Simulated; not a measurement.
BeF2 (SMILES [F][Be][F]), singlet, geometry from GFN2-xTB (such geometries of metal compounds can be far from the true shape).

The input:
Input:
```yaml
crystal:
  periodic: [false, false, false]
  atoms:
    - {symbol: Be, position_ang: [0.00000000, 0.00000000, 0.00000000]}
    - {symbol: F, position_ang: [-0.00000000, -0.00000000, -1.36953917]}
    - {symbol: F, position_ang: [0.00000000, 0.00000000, 1.36953917]}
basis:
  gaussian:
    orbitals: def2-SVPD
hamiltonian:
  xc: {name: wB97X}
accuracy: high
```

**Question.** What is the computed total energy (WB97X/def2-SVPD)?

**Answer.** -214.3893 Eh

**Question.** Estimate the number of basis functions that WB97X/def2-SVPD returns for this input.

**Answer.** 58
